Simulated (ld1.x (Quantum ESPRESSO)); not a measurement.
# Building the TM potential for chromium (Cr) (LDA (PZ), fully relativistic).

* Element: chromium
* Generator: ld1.x (Quantum ESPRESSO) 7.5
* Type: norm-conserving Troullier–Martins (Kleinman–Bylander form)
* Functional: LDA (PZ)
* Relativity: fully relativistic
* Frozen core: [Ne]
* Valence charge: 14
* Reference configuration: 3s2 3p6 3d5 4s1 4p0
* Partial waves: 3s (bound): rc 0.95 bohr; 3p (bound): rc 1.15 bohr; 3d (bound): rc 1.95 bohr
* Local potential: the d channel
* Core correction: none

Open shells are filled in proportion to 2j + 1 (rel_dist='average').

Occupied shells without a wave of their own: 4s. They enter only through the test configuration that unscreens the potential.

All-electron outer shells of the reference configuration (LDA (PZ), scalar-relativistic, ld1.x):

```json
{"shell": "2s", "level (eV)": "-665.48", "outermost node (bohr)": "0.09", "outermost maximum (bohr)": "0.24"}
{"shell": "2p", "level (eV)": "-560.31", "outermost node (bohr)": "–", "outermost maximum (bohr)": "0.20"}
{"shell": "3s", "level (eV)": "-73.56", "outermost node (bohr)": "0.36", "outermost maximum (bohr)": "0.78"}
{"shell": "3p", "level (eV)": "-45.35", "outermost node (bohr)": "0.33", "outermost maximum (bohr)": "0.80"}
{"shell": "4s", "level (eV)": "-4.20", "outermost node (bohr)": "1.12", "outermost maximum (bohr)": "2.74"}
{"shell": "3d", "level (eV)": "-3.13", "outermost node (bohr)": "–", "outermost maximum (bohr)": "0.84"}
{"shell": "4p", "level (eV)": "-1.08", "outermost node (bohr)": "1.25", "outermost maximum (bohr)": "3.85"}
```

**Question.** Does the generator finish with these settings?

**Answer.** Yes, a potential is produced.

**Question.** Estimate the cutoffs (Ry, on a coarse ladder) from which the occupation-weighted sum of valence levels, in a spherical-Bessel basis at the reference potential, stays within 10 and 1 mRy of its value at 400 Ry.

**Answer.** 140 Ry and 260 Ry.

**Question.** Does the potential have ghost states?

**Answer.** No extra level below or beside the all-electron valence levels (s, p1/2, p3/2, d3/2, d5/2, f tested).

**Question.** Which valence shell sets the plane-wave cutoff?

**Answer.** 3s: its level needs 180 Ry to come within 1 mRy, against 120 Ry for 4s.

**Question.** Tests: 3s2 3p6 3d5 4s0 4p0; 3s2 3p6 3d4 4s0 4p0; 3s2 3p6 3d3 4s0 4p0; 3s2 3p6 3d5.5 4s0.5 4p0; 3s2 3p6 3d4 4s2 4p0; 3s2 3p6 3d4 4s1 4p0; 3s2 3p6 3d5 4s0.5 4p0. Which has the largest error in its energy relative to the reference configuration, and how large is it?

**Answer.** 3s2 3p6 3d3 4s0 4p0, with +403 meV (all-electron minus pseudo) on +54.51 eV.

Run time: the run behind this took 6.5 s of wall time on one thread (processor not recorded).
